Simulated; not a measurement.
Reactions of `C=C(Cl)[SeH]`.

Calculated with an electronic-structure code (gas phase, PBE0-D4/def2-TZVP geometries, no zero-point term in ΔE). CCSD(T)/CBS adds triple-zeta CCSD(T) − MP2 to the extrapolated MP2 energy (def2 sets, frozen cores). This one scheme is used for every species. Functionals use def2-TZVPP. Elements past krypton have def2 core potentials. For I, Se, Zr outer-core shells are correlated without core-valence functions, which leaves a few kJ/mol of doubt a bond. Scalar relativity is left out up to krypton. One conformer a species, not always the lowest.

| reaction | PBE0-D4 (kJ/mol) |
| --- | --- |
| `C=C(Cl)[SeH]` + CH₃OH → `C=C(Cl)OC` + H₂Se | -3 |
| `C=C(Cl)[SeH]` + `N[SiH2][AlH2]` → `N[SiH2][AlH][SeH]` + `C=CCl` | -180 |
| `C=C(Cl)[SeH]` + CH₄ → `C=C(C)[SeH]` + HCl | -26 |
| `C=C(Cl)[SeH]` + `[OH][Zr]([OH])([F])[I]` → `[OH][Zr]([OH])([F])[SeH]` + `C=C(Cl)I` | 65 |
| `C=C(Cl)[SeH]` + `[F][AlH][F]` → `[F][Al]([F])[SeH]` + `C=CCl` | -160 |
| `C=C(Cl)[SeH]` + `CO[SiH](C)F` → `CO[Si](C)(F)[SeH]` + `C=CCl` | -112 |
| `C=C(Cl)[SeH]` + H₂ → H₂Se + `C=CCl` | -66 |

(1) Give the CCSD(T)/CBS values in the same order. (Estimate.)

Largest T1 diagnostic: 0.016, for `[OH][Zr]([OH])([F])[SeH]`.

Results:

(1) Computed: 5, -179, -30, 61, -160, -110, -64 kJ/mol.

Wall-clock times of runs on species here: CCSD(T)/def2-TZVPP single point (18 runs), 0.1 s to 7.6 min each. They ran on 2 to 4 threads of various AMD EPYC, Arm Neoverse and Intel Xeon processors (where recorded), plus one NVIDIA H100 GPU for one of the runs. Some shared hosts and GPUs; development build.
